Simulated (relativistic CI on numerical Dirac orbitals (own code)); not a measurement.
**Calculated levels, Sg XCVI**

These numbers are calculated, not measured: Dirac-Coulomb-Breit CI, separate exchange-only KLI orbitals for each configuration, model QED, unscaled Slater integrals (own radial code, finite nucleus).

Configurations in the expansion (outside the closed core [Ne]): 3s, 3p, 3d, 4s, 4p, 4d, 4f, 5s, 5p, 5d, 5f, 5g, 6s, 6p, 6d, 7s, 7p. Levels of other configurations are missing.

The lowest level is 3s 2S_1/2, with 100 % of that term; Hund's rules for 3s give 2S with J = 1/2, in agreement.

```tsv
No.	Configuration	Term	J	E (eV)	%	Lifetime (s)	jj configuration (%)
1	3s	2S	1/2	0.0	100		3s (100)
2	3p	2P°	1/2	287.9	100	1.10e-11	3p1/2 (100)
3	3p	2P°	3/2	2550.3	100	1.34e-14	3p3/2 (100)
4	3d	2D	3/2	2841.5	100	1.80e-14	3d3/2 (100)
5	3d	2D	5/2	3278.8	100	5.75e-13	3d5/2 (100)
6	4s	2S	1/2	8156.3	100	2.17e-15	4s (100)
7	4p	2P°	1/2	8272.4	100	1.83e-15	4p1/2 (100)
8	4p	2P°	3/2	9195.4	100	6.32e-15	4p3/2 (100)
9	4d	2D	3/2	9305.3	100	2.08e-15	4d3/2 (100)
10	4d	2D	5/2	9494.3	100	1.70e-15	4d5/2 (100)
11	4f	2F°	5/2	9545.3	100	7.84e-16	4f5/2 (100)
12	4f	2F°	7/2	9628.9	100	8.36e-16	4f7/2 (100)
13	5s	2S	1/2	11724.6	100	2.86e-15	5s (100)
14	5p	2P°	1/2	11781.8	100	2.38e-15	5p1/2 (100)
15	5p	2P°	3/2	12242.9	100	7.23e-15	5p3/2 (100)
16	5d	2D	3/2	12296.4	100	2.70e-15	5d3/2 (100)
17	5d	2D	5/2	12393.8	100	2.33e-15	5d5/2 (100)
18	5f	2F°	5/2	12419.4	100	1.48e-15	5f5/2 (100)
19	5f	2F°	7/2	12462.4	100	1.59e-15	5f7/2 (100)
20	5g	2G	7/2	12465.8	100	2.62e-15	5g7/2 (100)
21	5g	2G	9/2	12491.0	100	2.70e-15	5g9/2 (100)
22	6s	2S	1/2	13589.8	100	4.16e-15	6s (100)
23	6p	2P°	1/2	13621.9	100	3.45e-15	6p1/2 (100)
24	6p	2P°	3/2	13883.8	100	9.51e-15	6p3/2 (100)
25	6d	2D	3/2	13914.0	100	3.85e-15	6d3/2 (100)
26	6d	2D	5/2	13970.3	100	3.44e-15	6d5/2 (100)
27	7s	2S	1/2	14683.5	100	6.05e-15	7s (100)
28	7p	2P°	1/2	14703.3	100	5.11e-15	7p1/2 (100)
29	7p	2P°	3/2	14865.9	100	1.31e-14	7p3/2 (100)
```

Energies count from the lowest computed level; ° marks odd parity; lifetimes are radiative, by E1, M1, E2, M2 decay to levels of this space only. Filled j subshells are mostly left out of the jj labels.

The mean weight of the leading LS term, summed over parents, in these 29 levels is 100 %, and that of the leading jj configuration (from the same eigenvectors) 100 %.

At this charge energies of transitions that change n are usually good to better than 1 %, and those within a shell (Δn = 0) to a few per cent.

Run time: the run behind this took 0.69 s of wall time on one thread (processor not recorded).
